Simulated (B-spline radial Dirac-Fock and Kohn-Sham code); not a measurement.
## Core-hole lifetimes of Cr⁺

System: chromium as Cr⁺, configuration 1s2 2s2 2p6 3s2 3p6 3d3 4s2 (not the ground configuration).

The computed values come from a radial B-spline solver: a relativistic independent-particle model: LDA orbitals of the hole state, radiative multipoles to third order, Auger rates from the Coulomb interaction with a continuum orbital, Dirac-Fock energies.

Partial widths are in eV. Coster-Kronig decay leaves a hole in the same principal shell; its rates are the weakest part of the model, often 1.5 to 2.5 times too large and more for N holes. Holes without an open Auger channel, or with an unreliable SCF state, are not listed.

```csv
hole,radiative,Auger,Coster-Kronig,total,fluorescence yield,lifetime (fs)
1s,0.290,0.735,0,1.02,0.283,0.642
2s,0.00200,0.265,4.27,4.53,0.000440,0.145
2p1/2,0.000856,0.320,0,0.321,0.00267,2.05
2p3/2,0.000855,0.324,0,0.325,0.00263,2.02
3s,2.54e-05,0.0146,1.40,1.41,1.80e-05,0.466
3p1/2,1.77e-05,0.000268,0.367,0.368,4.82e-05,1.79
3p3/2,1.72e-05,0.000161,0.359,0.360,4.79e-05,1.83
```
